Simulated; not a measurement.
Reactions of C₂H₃F₃Se, SMILES `C[Se]C(F)(F)F`.

Calculated with an electronic-structure code (gas phase, PBE0-D4/def2-TZVP geometries, no zero-point term in ΔE). CBS: MP2 limit from def2 TZ/QZ plus the TZ coupled-cluster correction, frozen cores. This one scheme is used for every species. DFT in def2-TZVPP. Elements past krypton have def2 core potentials. For As, Se, Zr outer-core shells are correlated without core-valence functions, which leaves a few kJ/mol of doubt a bond. Scalar relativity is left out up to krypton. One conformer a species, not always the lowest.

```json
{"reaction": "`C[Se]C(F)(F)F` + `Cl[SiH2][SeH]` → `C[Se][SiH2]Cl` + `FC(F)(F)[SeH]`", "r2SCAN-D4 (kJ/mol)": "5", "CCSD(T)/CBS(def2) (kJ/mol)": "6"}
{"reaction": "`C[Se]C(F)(F)F` + `[CH3][ZnH]` → `[CH3][Zn][Se]C(F)(F)F` + CH₄", "r2SCAN-D4 (kJ/mol)": "-166", "CCSD(T)/CBS(def2) (kJ/mol)": "-171"}
{"reaction": "`C[Se]C(F)(F)F` + `C[SiH2]N[SiH3]` → `C[SiH2]N(C)[SiH3]` + `FC(F)(F)[SeH]`", "r2SCAN-D4 (kJ/mol)": "50", "CCSD(T)/CBS(def2) (kJ/mol)": "51"}
{"reaction": "`C[Se]C(F)(F)F` + `C#[C][Zr]([OH])([F])[O]C` → `C[O][Zr]([OH])([F])[Se]C` + `C#CC(F)(F)F`", "r2SCAN-D4 (kJ/mol)": "-71", "CCSD(T)/CBS(def2) (kJ/mol)": "-71"}
{"reaction": "`C[Se]C(F)(F)F` + `[AsH3]` → `C[Se][AsH2]` + `FC(F)F`", "r2SCAN-D4 (kJ/mol)": "-80", "CCSD(T)/CBS(def2) (kJ/mol)": "-87"}
{"reaction": "`C[Se]C(F)(F)F` + `OCS` → `CSCO` + `FC(F)(F)[SeH]`", "r2SCAN-D4 (kJ/mol)": "-7", "CCSD(T)/CBS(def2) (kJ/mol)": "-3"}
{"reaction": "`C[Se]C(F)(F)F` + `B1CS1` → `FC(F)(F)[SeH]` + `CB1CS1`", "r2SCAN-D4 (kJ/mol)": "-50", "CCSD(T)/CBS(def2) (kJ/mol)": "-44"}
{"reaction": "`C[Se]C(F)(F)F` + H₂ → `C[SeH]` + `FC(F)F`", "r2SCAN-D4 (kJ/mol)": "-62", "CCSD(T)/CBS(def2) (kJ/mol)": "-71"}
{"reaction": "`C[Se]C(F)(F)F` + `[SiH3][SeH]` → `C[Se][Se][SiH3]` + `FC(F)F`", "r2SCAN-D4 (kJ/mol)": "-65", "CCSD(T)/CBS(def2) (kJ/mol)": "-72"}
{"reaction": "`C[Se]C(F)(F)F` + `OBO` → `OB(O)[Se]C(F)(F)F` + CH₄", "r2SCAN-D4 (kJ/mol)": "-103", "CCSD(T)/CBS(def2) (kJ/mol)": "-95"}
```

Largest T1 diagnostic: 0.017, for `C#[C][Zr]([OH])([F])[O]C`.

Wall times of runs on species here (2 to 16 atoms): PBE0-D4/def2-TZVPP single point (25 runs), 0.05 to 14 s each on 2 to 4 threads, plus one NVIDIA H100 GPU for 4 of the runs; PBE0-D4/def2-TZVP vibrational analysis (23 runs), 0.15 s to 3.2 min each on 2 to 4 threads, plus one NVIDIA H100 GPU for 4 of the runs. They ran on various AMD EPYC, Arm Neoverse and Intel Xeon processors (where recorded). Some hosts and some GPUs were shared with other jobs. The program was a development build.
